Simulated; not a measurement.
`NCC[SiH2]F` + `OCO` → `OCO[SiH2]F` + `CCN`  (ligand exchange at the Si–C bond)

Program: an electronic-structure code. Geometries: PBE0-D4/def2-TZVP. ΔE: electronic, gas phase. CBS: MP2 limit from def2 TZ/QZ plus the TZ coupled-cluster correction, frozen cores. This one scheme is used for every species. DFT in def2-TZVPP. B3LYP here is the variant with VWN-RPA as its local correlation; programs differ in this. One conformer a species, not always the lowest.

```
             level  ΔE (kcal/mol)  difference from CCSD(T)/CBS
            PBE-D4          -22.9                          2.6
         r2SCAN-D4          -25.7                         -0.2
           PBE0-D4          -23.7                          1.8
          B3LYP-D4          -26.2                         -0.7
           ωB97X-V          -25.4                          0.1
           ωB97M-V          -25.3                          0.2
            B2PLYP          -26.6                         -1.1
               PBE          -23.0                          2.5
            r2SCAN          -25.7                         -0.2
              PBE0          -23.8                          1.7
             B3LYP          -26.4                         -0.9
     HF/def2-TZVPP          -29.4                         -3.9
    MP2/def2-TZVPP          -26.0                         -0.5
SCS-MP2/def2-TZVPP          -26.7                         -1.2
   CCSD/def2-TZVPP          -26.1                         -0.6
CCSD(T)/def2-TZVPP          -25.8                         -0.3
     HF/def2-QZVPP          -29.7                         -4.2
    MP2/def2-QZVPP          -26.0                         -0.5
SCS-MP2/def2-QZVPP          -26.7                         -1.2
      HF/CBS(def2)          -29.8                         -4.3
     MP2/CBS(def2)          -25.7                         -0.2
    CCSD/CBS(def2)          -25.9                         -0.4
       CCSD(T)/CBS          -25.5                            0
```

Largest T1 diagnostic among the species: 0.012.

From PBE to PBE0 (25 % exact exchange), in def2-TZVPP and without D4, ΔE moves by −0.8 kcal/mol. In def2-TZVPP, CCSD(T) changes the Hartree–Fock value by +3.7 kcal/mol (the triples alone add +0.4 kcal/mol) and MP2 changes it by +3.4 kcal/mol.

CCSD(T)/CBS has its own doubt, a few kJ/mol and more with outer-core shells, so smaller differences from it don't rank the levels.

Wall times of runs on species here (7 to 13 atoms): PBE-D4/def2-TZVPP single point (4 runs), 1.1 to 2.4 s each on 2 to 4 threads; B3LYP-D4/def2-TZVPP single point (4 runs), 1.3 to 7 s each on 2 to 4 threads; CCSD(T)/def2-QZVPP single point, 3.1 s on one NVIDIA H100 GPU, with 2 threads; B97M-V/def2-TZVPP single point (2 runs), 3.3 to 9.5 s each on 2 to 4 threads; PBE0-D4/def2-TZVP relaxation (4 runs), 6 to 30 s each on 2 to 4 threads; PBE0-D4/def2-TZVP vibrational analysis (2 runs), 47 s to 2.9 min each on 2 to 4 threads. They ran on various AMD EPYC and Arm Neoverse processors (where recorded). Some hosts and some GPUs were shared with other jobs. The program was a development build.
